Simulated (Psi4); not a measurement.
C$_{8}$H$_{14}$Pt (SMILES [CH3][Pt+]([CH3])[CH3].c1cc[cH-]c1), singlet, geometry from GFN2-xTB (such geometries of metal compounds can be far from the true shape) (core potentials on Pt); M06-2X/def2-SV(P) (Psi4 1.11).

Input for Psi4:
```
memory 2 GB

molecule mol {
0 1
Pt    0.236652    0.079652    0.018836
C    -1.321984   -1.604204    0.383480
C    -1.307243   -1.305067   -1.006125
C    -1.773179    0.019824   -1.166935
C    -2.024230    0.560029    0.115034
C    -1.762915   -0.457212    1.072968
H    -1.157421   -2.578582    0.818400
H    -1.160582   -2.021231   -1.800463
H    -1.992630    0.501222   -2.108102
H    -2.514417    1.500500    0.316542
H    -1.993795   -0.402924    2.126246
C     1.040559    1.247351    1.517854
H     0.936607    0.693753    2.455238
H     0.443548    2.161362    1.577518
H     2.086195    1.525990    1.397798
C     1.226083    1.275378   -1.337561
H     0.655546    2.204187   -1.427209
H     1.213023    0.754023   -2.298942
H     2.257406    1.526323   -1.095482
C     1.937089   -1.084791    0.115941
H     1.940928   -1.733771   -0.763950
H     1.858534   -1.704454    1.013612
H     2.883127   -0.547068    0.151628
}

set {
  basis def2-sv(p)
  reference rks
  guess sapgau
}

energy('m06-2x')
print_variables()
```

Predict the main parts of the log of this Psi4 run.


```
   => Loading Basis Set <=

    Name: DEF2-SV(P)
    Role: ORBITAL
    Keyword: BASIS

    !!!  WARNING: ECP capability is in beta. Please check occupations closely.  !!!

         ---------------------------------------------------------
                                   SCF
               by Justin Turney, Rob Parrish, Andy Simmonett
                          and Daniel G. A. Smith
                              RKS Reference
         ---------------------------------------------------------

  ==> Geometry <==

    Molecular point group: c1
    Full point group: C1

    Geometry (in Angstrom), charge = 0, multiplicity = 1:

       Center              X                  Y                   Z               Mass
    ------------   -----------------  -----------------  -----------------  -----------------
         PT           0.224170678974     0.075590473889     0.017610390525   194.964791700000
         C           -1.334465321026    -1.608265526111     0.382254390525    12.000000000000
         C           -1.319724321026    -1.309128526111    -1.007350609475    12.000000000000
         C           -1.785660321026     0.015762473889    -1.168160609475    12.000000000000
         C           -2.036711321026     0.555967473889     0.113808390525    12.000000000000
         C           -1.775396321026    -0.461273526111     1.071742390525    12.000000000000
         H           -1.169902321026    -2.582643526111     0.817174390525     1.007825032230
         H           -1.173063321026    -2.025292526111    -1.801688609475     1.007825032230
         H           -2.005111321026     0.497160473889    -2.109327609475     1.007825032230
         H           -2.526898321026     1.496438473889     0.315316390525     1.007825032230
         H           -2.006276321026    -0.406985526111     2.125020390525     1.007825032230
         C            1.028077678974     1.243289473889     1.516628390525    12.000000000000
         H            0.924125678974     0.689691473889     2.454012390525     1.007825032230
         H            0.431066678974     2.157300473889     1.576292390525     1.007825032230
         H            2.073713678974     1.521928473889     1.396572390525     1.007825032230
         C            1.213601678974     1.271316473889    -1.338786609475    12.000000000000
         H            0.643064678974     2.200125473889    -1.428434609475     1.007825032230
         H            1.200541678974     0.749961473889    -2.300167609475     1.007825032230
         H            2.244924678974     1.522261473889    -1.096707609475     1.007825032230
         C            1.924607678974    -1.088852526111     0.114715390525    12.000000000000
         H            1.928446678974    -1.737832526111    -0.765175609475     1.007825032230
         H            1.846052678974    -1.708515526111     1.012386390525     1.007825032230
         H            2.870645678974    -0.551129526111     0.150402390525     1.007825032230

  Running in c1 symmetry.

  Rotational constants: A =      0.06664  B =      0.03788  C =      0.03787 [cm^-1]
  Rotational constants: A =   1997.79475  B =   1135.51172  C =   1135.43428 [MHz]
  Nuclear repulsion =  600.489043224284387

  Charge       = 0
  Multiplicity = 1
  Electrons    = 80
  Nalpha       = 40
  Nbeta        = 40

  ==> Algorithm <==

  SCF Algorithm Type is DF.
  DIIS enabled.
  MOM disabled.
  Fractional occupation disabled.
  Guess Type is SAPGAU.
  Energy threshold   = 1.00e-06
  Density threshold  = 1.00e-06
  Integral threshold = 1.00e-12

  ==> Primary Basis <==

  Basis Set: DEF2-SV(P)
    Blend: DEF2-SV(P)
    Number of shells: 87
    Number of basis functions: 165
    Number of Cartesian functions: 175
    Spherical Harmonics?: true
    Max angular momentum: 2

  Core potential: DEF2-SV(P)
    Number of shells: 4
    Number of ECP primitives: 10
    Number of ECP core electrons: 60
    Max angular momentum: 3

  ==> DFT Potential <==

   => LibXC <=

    Version 7.1.2
[...]
    Using symmetric orthogonalization.

  ==> Pre-Iterations <==

  SCF Guess: Superposition of Atomic Potentials (doi:10.1021/acs.jctc.8b01089).
  Using error function fits of the atomic potentials (doi:10.1063/5.0004046).

   -------------------------------------------------------
    Irrep   Nso     Nmo     Nalpha   Nbeta   Ndocc  Nsocc
   -------------------------------------------------------
     A        165     165      40      40      40       0
   -------------------------------------------------------
    Total     165     165      40      40      40       0
   -------------------------------------------------------

  ==> Iterations <==

                           Total Energy        Delta E     RMS |[F,P]|

   @DF-RKS iter   1:  -216.69895261306061   -2.16699e+02   3.60050e-02 ADIIS/DIIS
   @DF-RKS iter   2:  -346.24178377965541   -1.29543e+02   4.90467e-02 ADIIS/DIIS
   @DF-RKS iter   3:  -408.00209230639996   -6.17603e+01   3.36236e-02 ADIIS/DIIS
   @DF-RKS iter   4:  -329.71659411565213    7.82855e+01   5.95146e-02 ADIIS/DIIS
   @DF-RKS iter   5:  -430.57928123365446   -1.00863e+02   8.79282e-03 ADIIS/DIIS
   @DF-RKS iter   6:  -431.02746020608953   -4.48179e-01   8.31914e-03 ADIIS/DIIS
   @DF-RKS iter   7:  -431.92553641480123   -8.98076e-01   2.31831e-03 ADIIS/DIIS
   @DF-RKS iter   8:  -431.88769756904207    3.78388e-02   2.98804e-03 ADIIS/DIIS
   @DF-RKS iter   9:  -431.99564441297042   -1.07947e-01   8.80034e-04 ADIIS/DIIS
   @DF-RKS iter  10:  -432.00537951047369   -9.73510e-03   2.97061e-04 ADIIS/DIIS
   @DF-RKS iter  11:  -432.00648394634970   -1.10444e-03   8.53578e-05 DIIS
   @DF-RKS iter  12:  -432.00658591490441   -1.01969e-04   1.61354e-05 DIIS
   @DF-RKS iter  13:  -432.00658959315462   -3.67825e-06   5.11812e-06 DIIS
   @DF-RKS iter  14:  -432.00659011701947   -5.23865e-07   1.17408e-06 DIIS
   @DF-RKS iter  15:  -432.00659017570604   -5.86866e-08   3.65726e-07 DIIS
  Energy and wave function converged.

  ==> Post-Iterations <==

   Electrons on quadrature grid:
      Ntotal   =   79.9998134017 ; deviation = -1.866e-04

    Orbital Energies [Eh]
    ---------------------

    Doubly Occupied:

[...]
      40A     -0.270659

    Virtual:

[...]
    Final Occupation by Irrep:
              A
    DOCC [    40 ]
    NA   [    40 ]
    NB   [    40 ]

  @DF-RKS Final Energy:  -432.00659017570604

   => Energetics <=

    Nuclear Repulsion Energy =            600.4890432242843872
    One-Electron Energy =               -1820.7521347563849758
    Two-Electron Energy =                 817.4081370849926316
    DFT Exchange-Correlation Energy =     -29.1516357285980696
    Empirical Dispersion Energy =           0.0000000000000000
    VV10 Nonlocal Energy =                  0.0000000000000000
    Total Energy =                       -432.0065901757060374

Computation Completed

Properties will be evaluated at   0.000000,   0.000000,   0.000000 [a0]

Properties computed using the SCF density matrix

 Multipole Moments:

 ------------------------------------------------------------------------------------
     Multipole            Electronic (a.u.)      Nuclear  (a.u.)        Total (a.u.)
 ------------------------------------------------------------------------------------

 L = 1.  Multiply by 2.5417464519 to convert [e a0] to [Debye]
 Dipole X            :         28.3602194          -28.7193408           -0.3591214
 Dipole Y            :          9.5301438           -9.6451774           -0.1150336
 Dipole Z            :          2.2827339           -2.3210198           -0.0382858
 Magnitude           :                                                    0.3790340

 ------------------------------------------------------------------------------------

  Variable Map:
  ----------------------------------------------------------------------------
[...]
  Array Variable Map:
  ----------------------------------------------------------------------------
[...]
[...]
```
